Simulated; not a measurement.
Values are calculated unless marked as measured or tabulated.
Rb, 37 electrons, occupied as [Kr] 5s1. Level of theory: scalar-relativistic Kohn-Sham, PBEsol, spin-polarised, spherical densities, finite nucleus; open shells are filled with parallel spins first (spin-orbit coupling, left out, can overturn this in heavy ions); Fermi nuclear charge, rms radius 4.2036 fm (a radial shooting solver on a logarithmic mesh with Libxc functionals).

Normalised radial functions P(r) = r R(r), r in bohr:

```
   r/bohr * 4s up (the largest magnitude, 0.922, reaches the edge; | marks zero)
 0.001354                             |*
  0.00212                             |*
 0.003318                             | *
 0.005193                             |  *
 0.008194                             |   *
  0.01282                             |    *
  0.02007                             |    *
  0.03142                             |   *
  0.04917                             |*
  0.07697                        *    |
   0.1205                    *        |
   0.1901                          *  |
   0.2975                             |          *
   0.4656                             |           *
   0.7288                    *        |
    1.141  *                          |
    1.785        *                    |
    2.794                      *      |
    4.409                            *|
    6.901                             *
     10.8                             *
    16.91                             *
```

4s up: eigenvalue -31.838 eV, 3 radial nodes at r = 0.0515, 0.209, 0.618 bohr, <r> = 1.46 bohr, 90 % of the charge inside 2.15 bohr.

Cost: the calculation behind this took 0.16 s on one thread (processor not recorded).
